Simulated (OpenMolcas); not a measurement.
# Pa4+: moving or changing the point charges

Pa4+ among 8 point charges of -2 e arranged as a cube (Oh), 2.47 Å from the ion.

| Item | Value |
| --- | --- |
| Program | OpenMolcas |
| Method | CASSCF |
| Basis | ANO-RCC-VDZP [8s7p5d3f1g] |
| Scalar Hamiltonian | DKH2, point nucleus |
| Active space | 1 electron in 7 orbitals (5f) |
| State averaging | 2S+1 = 2 odd, 7 roots |
| Spin-orbit coupling | RASSI with atomic mean-field integrals over the reference wave functions |

Runs around this geometry, states (labels of O, the rotations of Oh). Energies in cm-1 above the lowest state or level, χT in cm3 K/mol; under a threefold ground state the first gap can be a small split of the lowest multiplet, not the spin-orbit step.

```
R (Å)  Ground state  First state of that spin  First gap with spin-orbit (degeneracies)  Width of lowest J  χT at 300 K
 2.47           2T1                 2T2 831.6                               1307 (4, 2)               1307        0.575
 2.73           2T1                 2T2 543.3                              848.5 (4, 2)                848        0.632
 2.84           2T1                 2T2 460.1                              709.9 (4, 2)                710        0.657
```

Taking the width of the lowest J multiplet as R^-n, n = -ln(710 / 1307) / ln(2.84 / 2.47) = 4.4 between the shortest and longest distance.

This is an electrostatic model: the charges have no orbitals. No measured value stands beside these numbers.

Cost: 3 timed runs behind this needed 2.1 to 2.6 s of wall time each, on one thread of Arm Neoverse V1 or Arm Neoverse V2 (where recorded). Launch command: `OMP_NUM_THREADS=1 MOLCAS_MEM=2252 MOLCAS_PROJECT=a pymolcas a.inp > a.log`. Some hosts were shared, so the times are rough.
